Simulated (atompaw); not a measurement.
# Cutoff test, Ra, PAW (atompaw)

- Element: radium
- Generator: atompaw 4.2.0.5
- Type: PAW
- Functional: LDA (PW92)
- Relativity: scalar-relativistic
- Frozen core: [Rn]
- Valence charge: 2
- Reference configuration: 6d0 7s2 7p0
- Partial waves: 7s (bound): rc 3.00 bohr; 7s channel at 2.35 Ry: rc 3.00 bohr; 7p (bound, empty): rc 3.00 bohr; 7p channel at 0.5 Ry: rc 3.00 bohr; 6d (bound, empty): rc 3.00 bohr; 6d channel at 2.2 Ry: rc 3.00 bohr
- Local potential: bessel scheme, radius 2.00 bohr
- Core correction: smooth core density matched at 2.75 bohr
- Augmentation charge: besselshape compensation charge, radius 2.90 bohr; PAW radius 3.00 bohr; waves and projectors: custom polynom vanderbiltortho

The pseudo-atom Hamiltonian at the reference potential is diagonalised in spherical Bessel functions j_l(qr) that vanish at 20 bohr, with q² up to the cutoff. All-electron valence levels (Ry): 7s -0.2514, 7p -0.0777, 6d -0.1053.

Question: How do the lowest levels (Ry) of each channel move with the cutoff, and are there ghosts?

Answer:

```csv
cutoff (Ry),s #1,s #2,p #1,p #2,d #1,d #2,f #1,f #2,Σ f·Δε (mRy)
8,-2.8895,-0.2513,-1.2282,-0.0775,-0.1052,0.0504,0.0857,0.1847,0.3
10,-2.8895,-0.2514,-1.2286,-0.0775,-0.1053,0.0504,0.0857,0.1845,0.1
400,-2.8897,-0.2514,-1.2288,-0.0776,-0.1053,0.0503,0.0857,0.1844,0.0
```

Result: ghost states, extra bound levels that the all-electron valence spectrum of the same l lacks: s at -39.3 eV, p at -16.7 eV (a true bound ghost makes a file unfit for plane-wave use); 10 mRy is reached at 6 Ry and 1 mRy at 6 Ry.

The atompaw run behind this took 9.5 s of wall time on one thread (processor not recorded).
